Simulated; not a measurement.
Mn(dme)(tfac)2 (C₁₄H₁₈F₆MnO₆). Total charge 0; doublet. Geometry PBE-D4/def2-SVP; atoms count from 1.

```
atom   x (Å)   y (Å)   z (Å)
 Mn1  -0.105   0.059  -0.077
  O2  -2.174   0.253  -0.239
  C3  -2.838   1.297   0.481
  C4  -2.479   0.153  -1.642
  C5  -1.472   0.977  -2.435
  O6  -0.138   0.557  -2.108
  C7   0.486  -0.363  -3.020
  H8  -3.935   1.130   0.445
  H9  -2.579   2.300   0.085
 H10  -2.472   1.226   1.521
 H11  -2.396  -0.924  -1.888
 H12  -3.520   0.493  -1.834
 H13  -1.650   0.883  -3.528
 H14  -1.535   2.049  -2.158
 H15   0.521   0.092  -4.032
 H16  -0.040  -1.339  -3.036
 H17   1.510  -0.519  -2.635
 O18  -0.209  -0.295   1.758
 C19  -0.257  -1.477   2.291
 C20  -0.184  -1.494   3.796
 C21  -0.405  -2.678   1.561
 C22  -0.502  -2.719   0.163
 C23  -0.862  -4.006  -0.563
 F24  -2.100  -3.899  -1.129
 F25  -0.883  -5.083   0.251
 F26   0.002  -4.264  -1.572
 O27  -0.381  -1.717  -0.642
 H28  -0.903  -0.764   4.221
 H29   0.827  -1.174   4.127
 H30  -0.390  -2.497   4.215
 H31  -0.500  -3.620   2.114
 O32  -0.028   1.905   0.323
 C33   1.047   2.581   0.576
 C34   0.838   4.037   0.912
 C35   2.347   2.029   0.516
 C36   2.603   0.707   0.130
 C37   4.034   0.222  -0.067
 F38   4.310  -0.841   0.722
 F39   4.951   1.180   0.203
 F40   4.227  -0.175  -1.353
 O41   1.736  -0.208  -0.164
 H42   0.155   4.131   1.782
 H43   0.350   4.561   0.064
 H44   1.788   4.553   1.146
 H45   3.206   2.680   0.724
```

Single mean-field runs in def2-TZVP are fitted with def2-universal-jkfit. The charge 0 doublet is spin-contaminated (final ⟨S²⟩ up to 0.95, 0.75 for a pure state). At PBE0-D4/def2-TZVP a sextet of charge 0 lies 1.91 eV below the doublet, each at its own geometry.

**Question.** Estimate the Mulliken populations of the heavy atoms from the PBE0/def2-TZVP orbitals of the program.

**Answer.** 
| atom | charge (e) | spin (α − β) | d electrons |
| --- | --- | --- | --- |
| Mn1 | 0.38 | 1.27 | 5.54 |
| O2 | -0.18 | -0.01 | – |
| C3 | -0.24 | 0.00 | – |
| C4 | -0.11 | 0.00 | – |
| C5 | -0.09 | 0.00 | – |
| O6 | -0.18 | -0.01 | – |
| C7 | -0.25 | 0.00 | – |
| O18 | -0.36 | 0.00 | – |
| C19 | 0.42 | -0.07 | – |
| C20 | -0.40 | 0.01 | – |
| C21 | -0.46 | 0.04 | – |
| C22 | 0.30 | -0.07 | – |
| C23 | 0.44 | 0.00 | – |
| F24 | -0.17 | 0.00 | – |
| F25 | -0.16 | 0.00 | – |
| F26 | -0.16 | 0.00 | – |
| O27 | -0.39 | 0.00 | – |
| O32 | -0.38 | 0.00 | – |
| C33 | 0.42 | -0.07 | – |
| C34 | -0.41 | 0.01 | – |
| C35 | -0.47 | 0.04 | – |
| C36 | 0.30 | -0.08 | – |
| C37 | 0.44 | 0.00 | – |
| F38 | -0.15 | 0.00 | – |
| F39 | -0.17 | 0.00 | – |
| F40 | -0.16 | 0.00 | – |
| O41 | -0.36 | -0.01 | – |
Mulliken values depend strongly on the basis.

**Question.** Where does the spin sit?

**Answer.** Summed by element: Mn 1.27, O -0.03, C -0.21, H -0.02, F -0.01, of 1 unpaired in all. Largest on single atoms: Mn1 1.27, C36 -0.08, C33 -0.07.

**Question.** And the Mayer bond orders between heavy atoms (over 0.3)?

**Answer.** Mn1–O2 0.34 (2.08 Å); Mn1–O6 0.34 (2.09 Å); Mn1–O18 0.67 (1.87 Å); Mn1–O27 0.57 (1.88 Å); Mn1–O32 0.60 (1.89 Å); Mn1–O41 0.65 (1.86 Å); O2–C3 0.94 (1.43 Å); O2–C4 0.91 (1.44 Å); C4–C5 1.04 (1.52 Å); C5–O6 0.93 (1.44 Å); O6–C7 0.91 (1.44 Å); O18–C19 1.37 (1.30 Å); C19–C20 0.97 (1.51 Å); C19–C21 1.31 (1.41 Å); C21–C22 1.42 (1.40 Å); C22–C23 1.02 (1.52 Å); C22–O27 1.39 (1.29 Å); C23–F24 1.12 (1.37 Å); C23–F25 1.15 (1.35 Å); C23–F26 1.15 (1.35 Å); O32–C33 1.42 (1.29 Å); C33–C34 0.95 (1.51 Å); C33–C35 1.32 (1.41 Å); C35–C36 1.41 (1.40 Å); C36–C37 1.03 (1.52 Å); C36–O41 1.34 (1.29 Å); C37–F38 1.16 (1.35 Å); C37–F39 1.14 (1.35 Å); C37–F40 1.14 (1.36 Å).
